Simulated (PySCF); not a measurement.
Structure problem from calculated spectra and properties.

Formula: C4H7O2P.

| Quantity | Value |
| --- | --- |
| Triplet | lowest triplet excitation (Tamm–Dancoff): 2.43 eV [TDA B3LYP/def2-SVPD] |
| Rotational structure | rotational constants A, B, C: 3.772, 1.070, 0.913 GHz [GFN2-xTB] |
| NMR, other nuclei | isotropic shieldings of nuclei other than C and H, by class: -118 (1 O), 300 (1 O), 560 (1 P) ppm [GIAO PBE0/pcSseg-1] |
| UV, first state | lowest singlet excitation: 2.78 eV (446 nm, f = 0.001) [TDDFT B3LYP/def2-SVPD] |
| Dipole | 1.72 D [B3LYP/def2-SVPD] |
| 13C NMR | chemical shifts (computed TMS as zero) by class: 220.5 (1 C), 68.9 (1 C), 45.3 (1 C), 14.3 (1 C) ppm [GIAO PBE0/pcSseg-1] |

Gas-phase values; electronic properties from PySCF, density fitting. Levels stand in brackets. Isolated species at its GFN2-xTB geometry (one conformer only). NMR classes are plain means over equivalent atoms (diastereotopic ones count apart unless rotation or inversion swaps them), as if these changed places fast.

**Question.** Give a SMILES that accounts for the data.

**Answer.** Numbering: `[O:1]=[C:2]=[P:3][CH2:4][CH2:5][CH2:6][OH:7]`. 4 carbons fall into 4 classes; from least to most shielded: central carbon of cumulated double bonds [C2] (220.5 ppm), carbinol carbon (C–OH) [C6] (68.9 ppm), chain CH2 carbon [C5] (45.3 ppm), sp3 carbon bound to phosphorus [C4] (14.3 ppm). The other shieldings belong to: -118 ppm, oxygen bonded to C [O1]; 300 ppm, alcohol oxygen [O7]; 560 ppm, phosphorus bonded to 2 C [P3]. S1 is mainly HOMO→LUMO (weight 0.99); the largest Löwdin shares of the orbital it empties are 0.45 on the phosphorus bonded to 2 C, 0.25 on the central carbon of cumulated double bonds, 0.16 on the oxygen bonded to C and 0.07 on the sp3 carbon bound to phosphorus, of the orbital it fills 0.36 on the central carbon of cumulated double bonds, 0.28 on the oxygen bonded to C, 0.20 on the phosphorus bonded to 2 C and 0.11 on the sp3 carbon bound to phosphorus. The optimised geometry has point group C1 and is an asymmetric top. Structure: `O=C=PCCCO`. Computed isomers that give other values at the same levels: `C#C[P@](=O)(O)CC` (13C chemical shifts (computed TMS as zero) by class: 94.3 (1 C), 83.1 (1 C), 32.1 (1 C), 8.7 (1 C) ppm); `COCCP=C=O` (13C chemical shifts (computed TMS as zero) by class: 209.2 (1 C), 73.2 (1 C), 59.8 (1 C), 24.1 (1 C) ppm); `C=CP(=O)(O)C=C` (13C chemical shifts (computed TMS as zero) by class: 140.5 (2 C), 140.3 (2 C) ppm). The assignments are read from this structure; whether some other isomer fits the data as well wasn't checked.

The values belong to the conformer `[O:1]=[C:2]=[P:3][CH2:4][CH2:5][CH2:6][OH:7]`: C2–P3–C4–C5 -67°, P3–C4–C5–C6 -179°, C4–C5–C6–O7 -62°, H–O7–C6–C5 -60°.

Wall times with 14 atoms in the input: PBE0/pcSseg-1 NMR shielding (4 runs), 17 to 76 s each; TDDFT B3LYP/def2-SVPD, 37 s. They ran on one thread of various AMD EPYC and Arm Neoverse processors (where recorded). The times give a sense of scale, and aren't a controlled comparison. Some hosts were shared with other jobs.
